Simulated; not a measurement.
`CN/C=C/C(=O)C(C)C` + H₂ → `CC(C)C=O` + `C=CNC`  (hydrogenolysis of a C–C bond)

Isolated molecules relaxed with PBE0-D4/def2-TZVP; ΔE leaves out vibrations. CCSD(T)/CBS is the MP2 limit (def2-TZVPP, def2-QZVPP) plus CCSD(T) − MP2 in def2-TZVPP, frozen cores. This one scheme is used for every species. DFT in def2-TZVPP. One conformer a species, not always the lowest.

Task: Is it downhill or uphill in electronic energy at CCSD(T)/CBS, and by how much? (Best estimate.)

Result: Computed: Downhill: ΔE = -4.7 kJ/mol.

Task: What do these levels give: r2SCANh-D4, PBE0, r2SCAN0, CCSD/def2-SVP, CCSD(T)/def2-TZVPP, HF/CBS(def2)? (An estimate is asked.)

Result: Computed: r2SCANh-D4 8.2, PBE0 -5.6, r2SCAN0 -0.4, CCSD/def2-SVP -13.7, CCSD(T)/def2-TZVPP -5.2, HF/CBS(def2) -38.3 kJ/mol.

Largest T1 diagnostic among the species: 0.013.

From r2SCAN to r2SCAN0 (25 % exact exchange), in def2-TZVPP and without D4, ΔE moves by −7.6 kJ/mol. Leaving LDA and LC-ωPBE aside and taking each functional with its dispersion term where it has one, the values, not all of them listed here, spread over 23.7 kJ/mol, from B2PLYP to revPBE-D4. LDA lies +20.9 kJ/mol from PBE without D4. In def2-TZVPP, CCSD(T) changes the Hartree–Fock value by +32.7 kJ/mol (the triples alone add +9.5 kJ/mol) and MP2 changes it by +43.1 kJ/mol.

Wall times of runs on species here (2 to 13 atoms): CCSD(T)/def2-QZVPP single point, 0.15 s on 2 threads; PBE0-D4/def2-TZVP vibrational analysis (3 runs), 0.15 s to 2.2 min each on 2 to 4 threads. The processor was Intel Xeon Platinum 8375C (where recorded). Some hosts were shared, so the times are rough. The program was a development build.
